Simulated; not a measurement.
`C[CH](C)[GaH2]` and `C[CH](C)[SbH2]` differ in one atom or group.

PBE0-D4/def2-TZVP geometries, multiplicity 1.

Elements past krypton have def2 core potentials. Scalar relativity is left out up to krypton.

| property | `C[CH](C)[GaH2]` |
| --- | --- |
| size of the dipole moment (PBE/def2-TZVPP) / D | 0.82 |
| HOMO–LUMO gap (ωB97M-V/def2-TZVPP) / eV | 9.55 |
| LUMO energy (PBE/def2-TZVPP) / eV | -2.27 |
| HOMO–LUMO gap (PBE0/def2-TZVPP) / eV | 5.73 |
| ideal-gas entropy at 298 K and 1 bar (rigid rotor, harmonic PBE0-D4/def2-TZVP) / J/(mol·K) | 349 |
| HOMO–LUMO gap (PBE/def2-TZVPP) / eV | 3.76 |

(1) What does the change do to each property? (Best estimate.)

Answers

(1) The calculation gave: 
```
                                                                                  property  `C[CH](C)[SbH2]`  shift
                                            size of the dipole moment (PBE/def2-TZVPP) / D              1.02   0.20
                                                   HOMO–LUMO gap (ωB97M-V/def2-TZVPP) / eV             10.25   0.70
                                                         LUMO energy (PBE/def2-TZVPP) / eV             -0.98   1.29
                                                      HOMO–LUMO gap (PBE0/def2-TZVPP) / eV              6.57   0.84
ideal-gas entropy at 298 K and 1 bar (rigid rotor, harmonic PBE0-D4/def2-TZVP) / J/(mol·K)               344     -5
                                                       HOMO–LUMO gap (PBE/def2-TZVPP) / eV              4.82   1.06
```

With PBE0 the HOMO rises by 0.39 eV and the LUMO rises by 1.23 eV, so the gap widens by about 0.84 eV. PBE moves the HOMO by 0.22 eV and ωB97M-V by 0.48 eV. Dipoles are sizes alone; their direction can turn. Modes under 60 cm⁻¹, often nearly free rotors, make the harmonic entropy too high.

Spin–orbit coupling is left out; it splits and shifts lone-pair levels of the heavy atoms by tenths of an eV.

Positive LUMOs are unbound, so they and the gaps depend on the basis.

Wall-clock times of runs on species here (13 atoms): PBE0-D4/def2-TZVPP single point (2 runs), 1.9 to 3 s each; B97M-V/def2-TZVPP single point (2 runs), 4.2 to 9 s each; wB97M-V/def2-TZVPP single point (2 runs), 6.5 to 12 s each; PBE0-D4/def2-TZVP relaxation (2 runs), 11 s to 1.8 min each; PBE0-D4/def2-TZVP vibrational analysis (2 runs), 1.8 to 2.5 min each. They ran on 4 threads of Arm Neoverse V2 (where recorded). Some hosts were shared with other jobs. The program was a development build.
